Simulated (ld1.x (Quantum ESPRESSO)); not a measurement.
**Pseudopotential generation for Cr: PAW, PBE, fully relativistic.**

Cr (Z = 24), PAW, made with ld1.x (Quantum ESPRESSO) 7.5 (PBE, fully relativistic). Core [Ne], reference 3s2 3p6 3d5 4s0.5 4p0 (charge +0.5). Waves: 3s (bound): rcut 1.50, rcutus 1.85 bohr; 4s (bound): rcut 1.50, rcutus 1.85 bohr; 3p (bound): rcut 1.35, rcutus 1.50 bohr; 4p (bound, empty): rcut 1.35, rcutus 1.50 bohr; 3d (bound): rcut 1.30, rcutus 1.50 bohr; 3d channel at -0.15 Ry: rcut 1.30, rcutus 1.50 bohr. Local part: all-electron potential smoothed inside 1.75 bohr (lloc = -1). Core correction: Bessel-smoothed model core inside 1.00 bohr. Augmentation charge: PSQ, inside the norm-conserving radii.

Open shells are filled in proportion to 2j + 1 (rel_dist='average').

All-electron outer shells of the reference configuration (PBE, scalar-relativistic, ld1.x):

| shell | level (eV) | outermost node (bohr) | outermost maximum (bohr) |
| --- | --- | --- | --- |
| 2p | -563.89 | – | 0.20 |
| 3s | -77.28 | 0.36 | 0.78 |
| 3p | -48.75 | 0.33 | 0.80 |
| 4s | -6.86 | 1.12 | 2.68 |
| 3d | -6.21 | – | 0.84 |
| 4p | -3.36 | 1.24 | 3.52 |

Calculated quality:

| Item | Value |
| --- | --- |
| Configuration tests | test run stopped at test 1 of 7 (negative rho) |
| Density cutoff estimated by the generator | 485 Ry |

The ghost test of this file was not conclusive.

Generation and tests took about 3.5 s on one core of a shared server CPU.
